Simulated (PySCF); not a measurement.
¹⁹F chemical shifts

[PySCF 2.14: shielding tensors at PBE0/pcSseg-1 (GIAO); structure optimised with GFN2-xTB; relativity neglected; no solvent model; one conformer; equivalent nuclei averaged]

Shieldings were converted by a linear fit to measured shifts: ¹⁹F (scatter 6.0 ppm rms, 7.0 ppm with the 5 outliers that the fit left out vs CFCl3, solution or neat liquid, with a term for F on sp3 carbon). A few per cent of atoms miss by over 2 rms, more outside the fitted compound classes.

Q: Give the ¹⁹F shifts of `CC[C@@H](C)OC(F)(F)CF`.

A: 
```tsv
compound	environment	δ (ppm)
[CH3:1][CH2:2][C@@H:3]([CH3:4])[O:5][C:6]([F:7])([F:8])[CH2:9][F:10]	F7: fluorine of a CF2 group	-80.7
[CH3:1][CH2:2][C@@H:3]([CH3:4])[O:5][C:6]([F:7])([F:8])[CH2:9][F:10]	F8: fluorine of a CF2 group	-81.7
[CH3:1][CH2:2][C@@H:3]([CH3:4])[O:5][C:6]([F:7])([F:8])[CH2:9][F:10]	F10: fluorine on an sp3 carbon	-232.2
```

Q: Order these by ¹⁹F shift, lowest first.
A. FC(F)(F)O[C@H]1OC[SiH2]1
B. CO/C(=C/Cl)CF
C. O=C(C[SiH2]O)C(F)(F)F

A: B (-218.4 ppm, fluorine on an sp3 carbon), C (-79.3 ppm, fluorine of a CF3 group), A (-58.8 ppm, fluorine of an OCF3 group).

Timing: 4 timed runs behind this (PBE0/pcSseg-1 NMR shielding; inputs of 13 to 21 atoms) took 32 to 47 s of wall time each, on one thread of various Arm Neoverse processors. The hosts were shared, so the times are rough.
